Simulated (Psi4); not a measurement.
The Psi4 input:
```
memory 2 GB

molecule mol {
0 1
  C    -0.069981    1.175807   -1.483276
  Si   -0.021983    0.014594    0.029215
  C    -0.820707   -1.663275   -0.356140
  C     1.788383   -0.186252    0.595418
  O    -0.949350    0.605455    1.245447
  H     0.457019    0.750885   -2.330995
  H     0.389222    2.136687   -1.266201
  H    -1.092066    1.366693   -1.797122
  H    -0.807709   -2.310256    0.514835
  H    -0.299084   -2.175463   -1.158083
  H    -1.855942   -1.541970   -0.657677
  H     2.394129   -0.668889   -0.164219
  H     2.249198    0.773447    0.814295
  H     1.851554   -0.790786    1.495497
  H    -0.769948    1.454014    1.641076
}

set basis sto-3g
set reference rhf

energy('scs-mp2')
print_variables()
```

### Question
Give the total energy at the level Psi4 with SCS-MP2/STO-3G.

### Answer
-477.8094 Eh

### Question
What plain MP2 correlation energy, before spin-component scaling, does the SCS-MP2/STO-3G run print?

### Answer
-0.2299 Eh

### Question
What is the computed nuclear repulsion energy (SCS-MP2/STO-3G)?

### Answer
249.4644 Eh

### Question
Estimate the number of basis functions that SCS-MP2/STO-3G returns for this input.

### Answer
39
